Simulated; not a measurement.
Rn47+, 39 electrons, occupied as [Kr] 4d3. Calculated with a radial shooting solver on a logarithmic mesh with Libxc functionals: scalar-relativistic Kohn-Sham, Slater X-alpha with alpha = 0.667, spin-unpolarised, spherical densities, point nucleus. Some entries of the table are withheld. Estimate them.

orbital,occ.,eigenvalue (eV),<r> (bohr),r(max) (bohr)
1s,2,-100914.0,(1),0.009123
2s,2,-20287.52,0.06322,0.05341
2p,6,-17558.56,0.05797,0.04490
3s,2,(2),0.1615,0.1500
3p,6,-5889.851,(3),0.1509
3d,10,(4),0.1480,(5)
4s,2,-3049.806,0.3264,0.3205
4p,6,-2765.204,0.3396,0.3339
4d,3,(6),0.3373,0.3278

Answer. 
(1) 1s <r> (bohr): 0.01504
(2) 3s eigenvalue (eV): -6665.414
(3) 3p <r> (bohr): 0.1637
(4) 3d eigenvalue (eV): -5167.674
(5) 3d r(max) (bohr): 0.1227
(6) 4d eigenvalue (eV): -2480.042

Timing: the run behind this took 0.14 s of wall time on one thread (processor not recorded).
